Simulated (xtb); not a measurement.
xtb input:

```bash
xtb mol.xyz --gfn 2 --sp --chrg -1 --uhf 0
```
mol.xyz:
```
10

C     -0.82880747    -0.85321887     0.09333913
C     -0.92924405     0.62460597    -0.23543664
C      0.34001918     0.13822213     0.40950566
N      1.51629915     0.19488341    -0.33550768
H     -0.64568999    -1.52977438    -0.73414714
H     -1.46790648    -1.24046512     0.88781194
H     -1.63577576     1.22445929     0.33362985
H     -0.82635303     0.90803235    -1.27729542
H      0.33128085     0.35172249     1.50536208
H      2.13854425    -0.53581382     0.02874361
```

Task: What final total energy does it print?

Result: -12.48030 Eh (GFN2-xTB).
